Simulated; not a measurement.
`CCB(O)CC` + `F[SiH2][SiH3]` → `CC[SiH](F)[SiH3]` + `CCBO`  (formal exchange of groups at a C–B bond)

Calculated with an electronic-structure code (gas phase, PBE0-D4/def2-TZVP geometries, no zero-point term in ΔE). CCSD(T)/CBS is the MP2 limit (def2-TZVPP, def2-QZVPP) plus CCSD(T) − MP2 in def2-TZVPP, frozen cores. DFT in def2-TZVPP. HSE06 is defined as in plane-wave codes. One conformer a species, not always the lowest.

```csv
level,ΔE (kcal/mol),difference from CCSD(T)/CBS
LDA (SPW92),-0.1,0.5
B97M-V,0.0,0.6
ωB97X-V,-0.6,0.0
ωB97M-V,-0.8,-0.2
B2PLYP,-1.0,-0.4
BLYP,-1.6,-1.0
r2SCAN,-1.0,-0.4
r2SCANh,-0.9,-0.3
r2SCAN0,-0.9,-0.3
HSE06,-1.1,-0.5
MP2/def2-SVP,0.6,1.2
CCSD(T)/def2-SVP,0.9,1.5
CCSD/def2-TZVPP,-0.2,0.4
MP2/def2-QZVPP,-0.7,-0.1
SCS-MP2/def2-QZVPP,-0.7,-0.1
HF/CBS(def2),-0.8,-0.2
CCSD(T)/CBS,-0.6,0
```

Largest T1 diagnostic among the species: 0.012.

From BLYP to BHLYP (50 % exact exchange), in def2-TZVPP and without D4, ΔE moves by +0.8 kcal/mol. Leaving LDA and LC-ωPBE aside and taking each functional with its dispersion term where it has one, the values, not all of them listed here, spread over 1.0 kcal/mol, from PBE-D4 to B97M-V. LDA lies +1.2 kcal/mol from PBE without D4.

CCSD(T)/CBS has its own doubt, a few kJ/mol and more with outer-core shells, so smaller differences from it don't rank the levels.

Wall-clock times of runs on species here (8 to 17 atoms): LC-wPBE/def2-TZVPP single point, 2.2 s on 8 threads; CCSD(T)/def2-TZVPP single point (4 runs), 13 s to 8 min each on 2 to 8 threads. They ran on Intel Xeon Platinum 8175M or Intel Xeon at 2.8 GHz (where recorded). Some hosts were shared with other jobs. The program was a development build.
